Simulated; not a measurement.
A set of 12 reactions (ligand exchange), with CCSD(T)/CBS values in kJ/mol:

```tsv
reaction	ΔE
`[SiH3]C[O][SnH3]` + `OCCO` → `OCCO[SiH3]` + `C[O][SnH3]`	-102.3
`C[O][Ga]([CH3])[F]` + H₂S → `C[O][Ga]([CH3])[SH]` + H–F	-8.5
`C[NH][Al]([OH])[F]` + H–F → `C[NH][Al]([F])[F]` + H₂O	-48.0
`[Cl][GaH2]` + `O[SiH](S)Cl` → `S[SiH](Cl)[O][GaH2]` + HCl	35.0
`CCB(O)BCl` + H₂Se → `ClB[SeH]` + `CCBO`	-101.6
`C[Si](O)(S)BF` + `[OH][GeH3]` → `FB[O][GeH3]` + `C[SiH](O)S`	-191.5
`[Cl][GeH2][GeH3]` + H₂Se → `[GeH3][SeH]` + `[Cl][GeH3]`	-22.3
`OB(F)[SiH2][SiH3]` + `[OH][Ge][O][SiH3]` → `[SiH3][O][Ge][O][SiH3]` + `OB(F)[SiH3]`	-88.9
`O=CNC(F)[SiH3]` + `CBS` → `CBS[SiH3]` + `O=CNCF`	-77.1
`CCS[SiH2]Cl` + `CN[SiH3]` → `CN([SiH3])[SiH2]Cl` + `CCS`	-11.3
`NB[SiH2][SiH3]` + `N=CO` → `NB/N=C/O` + `[SiH3][SiH3]`	-77.2
`C[SiH2][SiH](C)F` + HCl → `C[SiH](F)[SiH2]Cl` + CH₄	-100.8
```

Program: an electronic-structure code. Geometries: PBE0-D4/def2-TZVP. ΔE: electronic, gas phase. CCSD(T)/CBS adds triple-zeta CCSD(T) − MP2 to the extrapolated MP2 energy (def2 sets, frozen cores). This one scheme is used for every species. Functionals use def2-TZVPP. B3LYP here is the variant with VWN-RPA as its local correlation; programs differ in this. def2 core potentials past Kr. For Ga, Ge, Se, Sn outer-core shells are correlated without core-valence functions, which leaves a few kJ/mol of doubt a bond. Scalar relativity is left out up to krypton. One conformer a species, not always the lowest.

**Question.** Give the mean, mean absolute and largest difference (level minus CCSD(T)/CBS, kJ/mol) for: PBE-D4, PBE0-D4, B3LYP-D4, ωB97X-V, PBE, r2SCAN, PBE0, B3LYP, HF/def2-TZVPP, CCSD/def2-TZVPP, MP2/def2-QZVPP, SCS-MP2/def2-QZVPP, MP2/CBS(def2), CCSD/CBS(def2). (An estimate is asked.)

**Answer.** The calculation gave: 
```json
{"level": "PBE-D4", "mean": "7.9", "mean absolute": "7.9", "largest": "25.9"}
{"level": "PBE0-D4", "mean": "4.7", "mean absolute": "5.0", "largest": "18.2"}
{"level": "B3LYP-D4", "mean": "0.7", "mean absolute": "2.4", "largest": "8.8"}
{"level": "ωB97X-V", "mean": "2.1", "mean absolute": "2.9", "largest": "12.3"}
{"level": "PBE", "mean": "8.3", "mean absolute": "8.7", "largest": "28.2"}
{"level": "r2SCAN", "mean": "1.8", "mean absolute": "3.9", "largest": "9.0"}
{"level": "PBE0", "mean": "5.0", "mean absolute": "5.6", "largest": "20.2"}
{"level": "B3LYP", "mean": "1.4", "mean absolute": "4.8", "largest": "16.9"}
{"level": "HF/def2-TZVPP", "mean": "-7.8", "mean absolute": "13.4", "largest": "-24.2"}
{"level": "CCSD/def2-TZVPP", "mean": "-0.5", "mean absolute": "3.2", "largest": "8.5"}
{"level": "MP2/def2-QZVPP", "mean": "-4.0", "mean absolute": "4.2", "largest": "-9.4"}
{"level": "SCS-MP2/def2-QZVPP", "mean": "-4.1", "mean absolute": "5.4", "largest": "-12.0"}
{"level": "MP2/CBS(def2)", "mean": "-3.9", "mean absolute": "4.5", "largest": "-10.1"}
{"level": "CCSD/CBS(def2)", "mean": "-0.6", "mean absolute": "1.6", "largest": "-2.9"}
```

The largest T1 diagnostic in the set is 0.015, for `[OH][Ge][O][SiH3]` (customary mark 0.02).

CCSD(T)/CBS is a level of theory with its own doubt, and the functionals carry their triple-zeta basis error, so these figures describe this set and don't rank the functionals.

Wall times of runs on species here (2 to 14 atoms): PBE-D4/def2-TZVPP single point (45 runs), 0.2 to 16 s each on 2 to 4 threads, plus one NVIDIA H100 GPU for 3 of the runs; B3LYP-D4/def2-TZVPP single point (45 runs), 0.25 to 19 s each on 2 to 4 threads, plus one NVIDIA H100 GPU for 3 of the runs; wB97X-V/def2-TZVPP single point (45 runs), 0.4 to 23 s each on 2 to 4 threads, plus one NVIDIA H100 GPU for 3 of the runs; MP2/def2-QZVPP single point (33 runs), 3.4 to 40 s each on 2 to 4 threads, plus one NVIDIA H100 GPU for 3 of the runs; PBE0-D4/def2-TZVP relaxation (45 runs), 0.6 s to 3 min each on 2 to 4 threads, plus one NVIDIA H100 GPU for 4 of the runs; PBE0-D4/def2-TZVP vibrational analysis (36 runs), 0.8 s to 4 min each on 2 to 4 threads, plus one NVIDIA H100 GPU for 3 of the runs. They ran on various AMD EPYC, Arm Neoverse and Intel Xeon processors (where recorded). Some hosts and some GPUs were shared, and the program was a development build.
